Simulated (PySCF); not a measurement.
Members of one family of related compounds. Level of theory: TDDFT PBE0/def2-SVPD, vertical, gas phase, core orbitals frozen in the response in PySCF. Geometries: PBE0-D3(BJ)/def2-SVP; one conformer of each isolated species. Triplets are in the Tamm–Dancoff approximation. Relativistic effects are left out although some hold elements past zinc.

Question: Rank by computed lowest triplet energy, lowest first.
A. TiMe2(OMe)2, `C[O][Ti]([CH3])([CH3])[O]C`
B. Ti(OH)2(OMe)2, `C[O][Ti]([OH])([OH])[O]C`
C. TiBr2(OMe)2, `C[O][Ti]([Br])([Br])[O]C`
D. TiH2(OMe)2, `[H][Ti]([H])([O]C)[O]C`

Answer: D (3.21 eV), A (3.53 eV), C (3.87 eV), B (5.04 eV).

```json
{"SMILES": "[H][Ti]([H])([O]C)[O]C", "T1 (eV)": "3.21", "HOMO (eV)": "-7.78", "gap (eV)": "6.05", "f (S1)": "0.001", "LUMO (eV)": "-1.72", "S1 mainly": "H→L (95%)"}
{"SMILES": "C[O][Ti]([CH3])([CH3])[O]C", "T1 (eV)": "3.53", "HOMO (eV)": "-7.22", "gap (eV)": "6.23", "f (S1)": "0.001", "LUMO (eV)": "-0.98", "S1 mainly": "H→L (97%)"}
{"SMILES": "C[O][Ti]([Br])([Br])[O]C", "T1 (eV)": "3.87", "HOMO (eV)": "-7.96", "gap (eV)": "5.52", "f (S1)": "0.000", "LUMO (eV)": "-2.44", "S1 mainly": "H-1→L (100%)"}
{"SMILES": "C[O][Ti]([OH])([OH])[O]C", "T1 (eV)": "5.04", "HOMO (eV)": "-7.87", "gap (eV)": "6.94", "f (S1)": "0.004", "LUMO (eV)": "-0.93", "S1 mainly": "H→L (73%)"}
```

H and L stand for HOMO and LUMO.

Time and hardware: 4 timed runs behind this (TDDFT PBE0/def2-SVPD; inputs of 13 to 19 atoms) took 95 s to 4.1 min of wall time each, on one thread of Intel Xeon at 2.5 GHz. The hosts were shared with other jobs.
